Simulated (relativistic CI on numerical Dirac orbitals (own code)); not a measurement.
Calculated at this level of theory: Dirac-Coulomb-Breit CI, orbitals from a KLI potential per configuration, a model potential for QED, unscaled Slater integrals (own radial code, finite nucleus).

Configuration list (outside the closed core 1s2): 2s2 2p6, 2s2 2p5 3s, 2s2 2p5 3p, 2s2 2p5 3d, 2s 2p6 3s, 2s 2p6 3p, 2s2 2p5 4s, 2s2 2p5 4p, 2s 2p6 3d, 2s2 2p5 4d, 2s2 2p4 3s2, 2s2 2p5 4f, 2s2 2p4 3s 3p, 2s2 2p5 5s, 2s2 2p4 3s 3d, 2s2 2p5 5p, 2s2 2p4 3p2, 2s2 2p5 5d, 2s2 2p5 5f, 2s2 2p5 5g, 2s2 2p4 3p 3d, 2s2 2p4 3d2, 2s 2p5 3s2, 2s 2p6 4s, 2s 2p6 4p, 2s 2p5 3s 3p, 2s 2p6 4d, 2s 2p6 4f, 2s 2p5 3s 3d, 2s 2p5 3p2, 2s 2p5 3p 3d, 2s 2p6 5s, 2s 2p6 5p, 2s 2p6 5d, 2s 2p6 5f, 2s 2p6 5g. Levels of other configurations are missing.

At this charge energies of transitions that change n are usually good to better than 1 %, and those within a shell (Δn = 0) to a few per cent.

Outline of the computed level scheme of Bh XCVIII. Lowest level of each configuration: 2s2 2p6 1S_0 at 0.0 eV; 2s2 2p5 3s 3P°_2 at 16923.6 eV; 2s2 2p5 3p 3D_2 at 17195.8 eV; 2s2 2p5 3d 3P°_0 at 19864.9 eV; 2s2 2p5 4s 3P°_2 at 25421.4 eV; 2s2 2p5 4p 3D_2 at 25530.5 eV; 2s 2p6 3s 3S_1 at 26334.6 eV; 2s 2p6 3p 3P°_1 at 26604.8 eV; 2s2 2p5 4d 3P°_0 at 26605.8 eV.

Some strong electric-dipole decays among the lowest 41 levels: 2s2 2p5 3d 1P°_1 → 2s2 2p6 1S_0 (1.3e+16 s⁻¹); 2s2 2p5 4d 1P°_1 → 2s2 2p6 1S_0 (4.4e+15 s⁻¹); 2s 2p6 3p 3P°_1 → 2s2 2p6 1S_0 (2.9e+15 s⁻¹); 2s2 2p5 4d 3P°_0 → 2s2 2p5 3p 3P_1 (1.4e+15 s⁻¹); 2s2 2p5 3s 1P°_1 → 2s2 2p6 1S_0 (1.1e+15 s⁻¹); 2s2 2p5 3d 3P°_1 → 2s2 2p6 1S_0 (9.9e+14 s⁻¹); 2s 2p6 3s 1S_0 → 2s2 2p5 3s 1P°_1 (9.3e+14 s⁻¹); 2s 2p6 3p 3P°_1 → 2s2 2p5 3p 3D_2 (9.1e+14 s⁻¹).

LS names give the leading component of a level, which can be under half, so a name can repeat, a term be missing and a line seem to break the LS rules.

Cost: the run behind this took 3 s of wall time on one thread (processor not recorded).
